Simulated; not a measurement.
Consider the cleavage of the Al–B bond: `C[BH][AlH][F]` + `CN[SiH3]` → `C[N]([SiH3])[AlH][F]` + `BC`.

Isolated molecules relaxed with PBE0-D4/def2-TZVP; ΔE leaves out vibrations. CCSD(T)/CBS is the MP2 limit (def2-TZVPP, def2-QZVPP) plus CCSD(T) − MP2 in def2-TZVPP, frozen cores. This one scheme is used for every species. Functionals use def2-TZVPP. B3LYP here is the variant with VWN-RPA as its local correlation; programs differ in this. Each species was taken in one conformer, which may not be the lowest.

**Question.** Is it downhill or uphill in electronic energy at CCSD(T)/CBS, and by how much? (Best estimate.)

**Answer.** Computed: Downhill: ΔE = -32.2 kcal/mol.

**Question.** What do these levels give: B3LYP-D4, B2PLYP, PBE, r2SCAN, CCSD/def2-TZVPP, MP2/def2-QZVPP? (Estimate.)

**Answer.** Computed: B3LYP-D4 -31.7, B2PLYP -32.3, PBE -27.4, r2SCAN -31.9, CCSD/def2-TZVPP -32.3, MP2/def2-QZVPP -34.8 kcal/mol.

Largest T1 diagnostic among the species: 0.012.

In def2-TZVPP, CCSD(T) changes the Hartree–Fock value by −0.8 kcal/mol (the triples alone add −0.4 kcal/mol) and MP2 changes it by −3.2 kcal/mol. The D4 term adds −1.6 kcal/mol with B3LYP and −0.9 kcal/mol with PBE0; it sums over pairs of atoms, weighted by their polarisabilities, and B3LYP, whose exchange is more repulsive, gets the larger term. From PBE to PBE0 (25 % exact exchange), in def2-TZVPP and without D4, ΔE moves by −1.0 kcal/mol.

Wall-clock times of runs on species here (7 to 12 atoms): PBE0-D4/def2-TZVPP single point (4 runs), 1.3 to 5.5 s each on 2 to 4 threads; PBE0-D4/def2-TZVP vibrational analysis (3 runs), 38 s to 2.8 min each on 2 threads. They ran on Arm Neoverse V1 or Arm Neoverse V2 (where recorded). Some hosts were shared with other jobs. The program was a development build.
